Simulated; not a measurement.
The numbers below are computed, except where a source is named.
Q: Ra III, 86 electrons, occupied as [Rn]. Level of theory: scalar-relativistic Kohn-Sham, LDA (Slater exchange, Perdew-Wang correlation), spin-polarised, spherical densities, finite nucleus; Fermi nuclear charge, rms radius 5.7211 fm (a radial shooting solver on a logarithmic mesh with Libxc functionals). Some entries of the table are withheld. Estimate them.

| orbital | occ. | eigenvalue (eV) | r(max) (bohr) | <1/r> (bohr^-1) |
|---|---|---|---|---|
| 1s | 2 | -104054.2 | 0.008793 | 113.4 |
| 2s | 2 | -19136.93 | 0.05170 | 26.70 |
| 2p | 6 | -16142.69 | 0.04365 | 22.82 |
| 3s | 2 | -4756.372 | 0.1460 | 9.874 |
| 3p | 6 | -3914.785 | 0.1476 | 8.770 |
| 3d | 10 | -3130.596 | 0.1204 | 8.179 |
| 4s | 2 | -1175.437 | 0.3261 | 4.292 |
| 4p | 6 | -899.8562 | 0.3465 | 3.814 |
| 4d | 10 | -604.6755 | 0.3504 | 3.443 |
| 4f | 14 | -285.4015 | 0.3076 | 3.087 |
| 5s | 2 | -254.8025 | 0.6882 | 1.895 |
| 5p | 6 | -172.1535 | 0.7648 | 1.637 |
| 5d | 10 | -81.7730 | 0.8815 | 1.323 |
| 6s | 2 | -47.5134 | 1.513 | 0.7835 |
| 6p | 6 | -28.8695 | 1.824 | 0.6224 |
| 7s | 0 | -12.6531 | 3.559 | (1) |
| 6d | 0 | -11.8028 | 2.678 | 0.3985 |
| 7p | 0 | -8.5205 | (2) | 0.2592 |
| 5f | 0 | -8.4445 | 1.428 | 0.6106 |

A: 
(1) 7s <1/r> (bohr^-1): 0.3274
(2) 7p r(max) (bohr): 4.498

The calculation behind this took 13 s of wall time on one thread (processor not recorded).
